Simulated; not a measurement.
Start from `[CH3][Nb]([CH3])([CH3])=[O]` and change one element to get `[CH3][Ta]([CH3])([CH3])=[O]`.

PBE0-D4/def2-TZVP geometries, multiplicity 1.

Elements past krypton have def2 core potentials.

| property | `[CH3][Nb]([CH3])([CH3])=[O]` |
| --- | --- |
| HOMO energy (PBE0/def2-TZVPP) / eV | -8.05 |
| LUMO energy (PBE0/def2-TZVPP) / eV | -1.56 |
| HOMO energy (PBE/def2-TZVPP) / eV | -6.69 |
| HOMO–LUMO gap (B3LYP/def2-TZVPP) / eV | 6.00 |
| HOMO–LUMO gap (PBE0/def2-TZVPP) / eV | 6.49 |
| HOMO–LUMO gap (ωB97M-V/def2-TZVPP) / eV | 10.90 |

Q: What does the change do to each property? (Estimate.)

A: Computed: 
```csv
property,`[CH3][Ta]([CH3])([CH3])=[O]`,shift
HOMO energy (PBE0/def2-TZVPP) / eV,-8.09,-0.04
LUMO energy (PBE0/def2-TZVPP) / eV,-1.22,0.34
HOMO energy (PBE/def2-TZVPP) / eV,-6.72,-0.03
HOMO–LUMO gap (B3LYP/def2-TZVPP) / eV,6.39,0.39
HOMO–LUMO gap (PBE0/def2-TZVPP) / eV,6.87,0.38
HOMO–LUMO gap (ωB97M-V/def2-TZVPP) / eV,11.25,0.35
```

Positive LUMOs are unbound, so they and the gaps depend on the basis.

B3LYP here is the variant with VWN-RPA as its local correlation; programs differ in this.

Wall times of runs on species here (14 atoms): PBE0-D4/def2-TZVPP single point (2 runs), 4.1 to 4.4 s each; PBE0-D4/def2-TZVP vibrational analysis (2 runs), 4.1 to 4.3 min each. They ran on 4 threads of Arm Neoverse V1. The hosts were shared, so the times are rough. The program was a development build.
